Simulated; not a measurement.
Reaction (ligand exchange at the In–C bond): `C[CH2][In]([NH2])[CH](C)C` + H₂S → `C[CH2][In]([NH2])[SH]` + `CCC`

Program: an electronic-structure code. Geometries: PBE0-D4/def2-TZVP. ΔE: electronic, gas phase. CCSD(T)/CBS adds triple-zeta CCSD(T) − MP2 to the extrapolated MP2 energy (def2 sets, frozen cores). This one scheme is used for every species. Functionals use def2-TZVPP. Elements past krypton have def2 core potentials. For In outer-core shells are correlated without core-valence functions, which leaves a few kJ/mol of doubt a bond. Each species was taken in one conformer, which may not be the lowest.

CCSD(T)/CBS gives -131.8 kJ/mol.

(1) Another level gave -136.2 kJ/mol. Which?
A. CCSD(T)/def2-TZVPP
B. ωB97M-V/def2-TZVPP
C. HF/def2-TZVPP
D. r2SCAN/def2-TZVPP

Largest T1 diagnostic among the species: 0.013.

Results:

(1) B. ωB97M-V -136.2, CCSD(T)/def2-TZVPP -130.4, r2SCAN -143.5, HF/def2-TZVPP -162.8 kJ/mol.

In def2-TZVPP, CCSD(T) changes the Hartree–Fock value by +32.4 kJ/mol (the triples alone add +3.0 kJ/mol) and MP2 changes it by +31.7 kJ/mol. From PBE to PBE0 (25 % exact exchange), in def2-TZVPP and without D4, ΔE moves by −5.2 kJ/mol. The D4 term adds +7.7 kJ/mol with B3LYP and +4.7 kJ/mol with PBE0; it sums over pairs of atoms, weighted by their polarisabilities, and B3LYP, whose exchange is more repulsive, gets the larger term.

B3LYP here is the variant with VWN-RPA as its local correlation; programs differ in this.

CCSD(T)/CBS has its own doubt, a few kJ/mol and more with outer-core shells, so smaller differences from it don't rank the levels.

Wall times of runs on species here (3 to 21 atoms): PBE0-D4/def2-TZVPP single point (4 runs), 0.25 to 4.2 s each on 2 threads, plus one NVIDIA H100 GPU for 2 of the runs; PBE0-D4/def2-TZVP vibrational analysis (2 runs), 2.9 s to 1.7 min each on 2 threads. The processor was AMD EPYC 7R13 (where recorded). Some hosts and some GPUs were shared, and the program was a development build.
